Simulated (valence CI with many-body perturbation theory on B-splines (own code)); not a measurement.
# Isoelectronic trend, 40 electrons, Os36+ to Db65+

Method: configuration interaction combined with many-body perturbation theory (CI+MBPT): four valence electrons over a frozen Dirac-Fock core [Kr], a basis of 9 s, 9 p, 10 d, 8 f, 5 g, 3 h, 1 i functions for each j, with the one-electron correlation potential Σ1, the two-electron term Σ2, the three-electron term Σ3, Breit, model QED; selected CI, second order for the rest (own B-spline code, finite nucleus). Basis and details of the method differ along the sequence, and some ions are missing.

Excitation energies in eV above the lowest level of each ion. Labels name the leading LS component, so a column can jump where levels mix; a blank means that no level of the computed list carries the label, and where several do, the lowest of them is shown. The ionisation energies from NIST are mostly theoretical or semi-empirical. By estimate, terms of the open shell hold to 2 to 4 % up to charges of about 25 and to about 1 % beyond; near the neutral end and where shells cross, configurations can be misplaced by 0.1 to 0.6 eV.

| Ion | Lowest level | IE (eV) | IE, NIST (eV) | 4d⁴ ⁵D_2 | 4d⁴ ³F_3 | 4d⁴ ⁵D_3 | 4d⁴ ¹I_6 | 4d⁴ ³G_4 | 4d⁴ ³D_1 | 4d⁴ ³F_2 |
| --- | --- | --- | --- | --- | --- | --- | --- | --- | --- | --- |
| Os36+ | 4d⁴ ³P_0 | 1607 | 1606 ± 5 | 22.70 | 24.14 | 39.83 | 43.22 | 45.03 | 62.79 | 45.50 |
| Au39+ | 4d⁴ ³P_0 | 1846.5 | 1845 ± 4 | 28.01 | 29.46 | 49.59 | 53.17 | 55.15 | 77.52 | 55.66 |
| Pb42+ | 4d⁴ ³P_0 | 2102.4 | 2101 ± 4 | 34.13 | 35.60 | 61.03 | 64.78 | 66.94 | 64.92 | 67.50 |
| Rn46+ | 4d⁴ ³P_0 | 2469.2 | 2467 ± 4 | 43.72 | 45.22 | 79.22 | 83.17 | 85.58 | 83.48 | 86.21 |
| Ac49+ | 4d⁴ ³P_0 | 2763.8 | 2762 ± 4 | 52.11 | 53.64 | 95.31 | 99.40 | 102.0 | 99.85 | 102.7 |
| Cm56+ | 4d⁴ ³P_0 | 3516.5 | 3515 ± 5 | 76.36 | 77.98 | 142.3 | 146.7 | 149.8 | 147.5 | 150.6 |
| Es59+ | 4d⁴ ³P_0 | 3867.4 | 3866 ± 7 | 89.03 | 90.71 | 167.1 | 171.5 | 174.8 | 172.5 | 175.7 |
| No62+ | 4d⁴ ³P_0 | 4235.7 | 4234 ± 15 | 103.3 | 105.0 | 194.9 | 199.5 | 203.0 | 200.6 | 203.9 |
| Db65+ | 4d⁴ ³P_0 | 4621.3 | 4620 ± 30 | 222.4 | 121.0 | 226.2 |  |  |  |  |

(1) Does the computed ground configuration or its J change in this range?

Shares of the ionisation energy in eV, for some of the ions:

```json
{"Ion": "Os36+", "Σ1": "2.78", "Σ2": "2.41", "Σ3": "0.0238", "Breit": "-1.08", "QED": "0.101"}
{"Ion": "Pb42+", "Σ1": "2.90", "Σ2": "2.54", "Σ3": "0.00162", "Breit": "-1.60", "QED": "0.133"}
{"Ion": "Ac49+", "Σ1": "3.01", "Σ2": "2.69", "Σ3": "-0.0230", "Breit": "-2.39", "QED": "0.176"}
{"Ion": "Es59+", "Σ1": "3.16", "Σ2": "2.93", "Σ3": "-0.0608", "Breit": "-3.90", "QED": "0.242"}
{"Ion": "Db65+", "Σ1": "3.24", "Σ2": "3.09", "Σ3": "-0.0847", "Breit": "-5.04", "QED": "0.277"}
```

Answers

(1) No, it stays 4d⁴ with J = 0; its leading component is 59 % ³P at the start and 62 % ³P at the end, where the leading jj configuration holds 100 %.

Timing: 9 timed runs behind this took 94 s to 2.6 min of wall time each (median 1.9 min), on one thread of various Arm Neoverse and Intel Xeon processors. The hosts were shared with other jobs, which can slow a run.
